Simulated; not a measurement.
Reactions of CH6GaNOSi (`[NH2][GaH][SiH2]C=O`).

Program: an electronic-structure code. Geometries: PBE0-D4/def2-TZVP. ΔE: electronic, gas phase. CCSD(T)/CBS is the MP2 limit (def2-TZVPP, def2-QZVPP) plus CCSD(T) − MP2 in def2-TZVPP, frozen cores. This one scheme is used for every species, atoms too. Functionals use def2-TZVPP. Open shells (•) are unrestricted, without spin–orbit coupling. Spin–orbit coupling would lower the free atoms: a little for C, O, Si; clearly for Ga. def2 core potentials past Kr. For Ga, In outer-core shells are correlated without core-valence functions, so the limit isn't a true one: a few kJ/mol of doubt a bond, and 10 to 20 or more in all where bonds break to atoms. Scalar relativity is left out up to krypton. Each species was taken in one conformer, which may not be the lowest.

```csv
reaction,PBE-D4 (kJ/mol)
`[NH2][GaH][SiH2]C=O` + `CC(F)F` → `CC(F)(F)C=O` + `[NH2][GaH][SiH3]`,5
`[NH2][GaH][SiH2]C=O` + NH₃ → `N[SiH2]C=O` + `[NH2][GaH2]`,-7
`[NH2][GaH][SiH2]C=O` + `[CH3][InH2]` → `O=C[SiH2][CH2][InH2]` + `[NH2][GaH2]`,20
`[NH2][GaH][SiH2]C=O` + H₂ → `[NH2][GaH][SiH3]` + `C=O`,-24
`[NH2][GaH][SiH2]C=O` + disilane → `O=C[SiH2][SiH2][SiH3]` + `[NH2][GaH2]`,12
`[NH2][GaH][SiH2]C=O` + SiH₄ → `[NH2][GaH][SiH2][SiH3]` + `C=O`,-28
`[NH2][GaH][SiH2]C=O` + `COCCO` → `COCCOC=O` + `[NH2][GaH][SiH3]`,-60
`[NH2][GaH][SiH2]C=O` + CH₃NH₂ → `CN[SiH2]C=O` + `[NH2][GaH2]`,-11
`[NH2][GaH][SiH2]C=O` → C• + Ga• + 6 H• + N• + O• + Si•,3703
`[NH2][GaH][SiH2]C=O` → `[NH2][GaH][CH]=O` + `[SiH2]`,276
```

Q: Give the CCSD(T)/CBS values in the same order. (Estimate.)

A: Computed: -3, -25, 4, -37, 12, -27, -56, -29, 3638, 260 kJ/mol.

Largest T1 diagnostic: 0.016, for `[NH2][GaH][SiH2]C=O`.

Wall-clock times of runs on species here (2 to 15 atoms): PBE-D4/def2-TZVPP single point (21 runs), 0.1 to 3.9 s each on 2 to 4 threads, plus one NVIDIA H100 GPU for 2 of the runs; PBE0-D4/def2-TZVP vibrational analysis (13 runs), 0.15 s to 1.9 min each on 2 to 4 threads. They ran on various AMD EPYC, Arm Neoverse and Intel Xeon processors (where recorded). Some hosts and some GPUs were shared, and the program was a development build.
